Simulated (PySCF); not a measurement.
**³¹P chemical shifts**

PySCF 2.14.0 with density-fitted response routines calculation with coordinates at the GFN2-xTB level and shieldings: GIAO PBE0/pcSseg-1; averaged over atoms made equivalent by symmetry, fast rotation or ring inversion, isolated molecule, relativity neglected, a single conformation.

Shieldings were converted by a linear fit to measured shifts: ³¹P: δ = 270.09 − 0.828σ (rms 18.1 ppm, 64 shifts vs H3PO4, solution or neat liquid). A few per cent of atoms miss by over 2 rms, more outside the fitted compound classes.

Give the ³¹P shifts of `C[Si@@H]1[SiH2][Si@@H](C)[Si]1(N)P`, `C[Si@@H]1[SiH2][Si@H](C)[Si@@]1(N)P`, `CC[Si@]1(N)[SiH2][Si@@H](P)[SiH2]1`, `C[Si@@H]1[SiH2]NC[SiH2][Si@@H]1P`, `C[Si@@H]1[SiH2]NC[SiH2][Si@H]1P`, `[SiH3]CN[Si@@H]1C[SiH2][Si@@H]1P`.

## Answers


```tsv
compound	environment	δ (ppm)
C[Si@@H]1[SiH2][Si@@H](C)[Si]1(N)P	phosphorus bonded to Si, 2 H	-213.1
C[Si@@H]1[SiH2][Si@H](C)[Si@@]1(N)P	phosphorus bonded to Si, 2 H	-233.8
CC[Si@]1(N)[SiH2][Si@@H](P)[SiH2]1	phosphorus bonded to Si, 2 H	-232.6
C[Si@@H]1[SiH2]NC[SiH2][Si@@H]1P	phosphorus bonded to Si, 2 H	-246.4
C[Si@@H]1[SiH2]NC[SiH2][Si@H]1P	phosphorus bonded to Si, 2 H	-226.7
[SiH3]CN[Si@@H]1C[SiH2][Si@@H]1P	phosphorus bonded to Si, 2 H	-242.9
```

Time and hardware: 6 timed runs behind this (PBE0/pcSseg-1 NMR shielding; inputs of 22 atoms) took 68 s to 2.2 min of wall time each (median 85 s), on one thread of Arm Neoverse N1 or Arm Neoverse V1. The hosts were shared, so the times are rough.
